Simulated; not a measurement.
The numbers below are computed, except where a source is named.
Polarisability of neutral francium, [Rn] 7s1, at imaginary frequency. Code: a radial shooting solver on a logarithmic mesh with Libxc functionals. Model: scalar-relativistic Kohn-Sham, LDA (Slater exchange, Perdew-Wang correlation), spin-polarised, spherical densities, finite nucleus; open shells are filled with parallel spins first (spin-orbit coupling, left out, can overturn this in heavy ions); Fermi nuclear charge, rms radius 5.6951 fm. Response by self-consistent Sternheimer equations with the Hartree and adiabatic LDA kernel, the relativistic mass of each level held fixed and spin-orbit coupling left out.

w (hartree),alpha1(iw) (bohr^3),alpha2(iw) (bohr^5)
0.00266,287.6,9525
0.0143,275.3,9179
0.0360,223.4,7655
0.0697,142.7,5064
0.118,80.99,2836
0.186,47.60,1511
0.280,30.49,811.3
0.413,20.59,445.2
0.605,13.80,246.3
0.892,8.762,133.1
1.35,5.162,67.49
2.12,2.795,30.75
3.59,1.330,11.89
6.94,0.4867,3.502
17.5,0.1110,0.5942

Static values: alpha1 = 288.0 bohr^3 (42.68 angstrom^3; uncoupled 346.6), alpha2 = 9538 bohr^5, alpha3 = 307000 bohr^7. C6 = 4611, C8 = 768500, triple-dipole C9 = 929400 atomic units. One-pole (London) frequency 4 C6 / (3 alpha1^2) = 0.074 hartree, against 0.092 for minus the highest occupied eigenvalue. Recommended static value: 317.8 bohr^3 (Schwerdtfeger and Nagle, 2023 table).

Timing: the calculation behind this needed 3.8 s of wall time on one thread (processor not recorded).
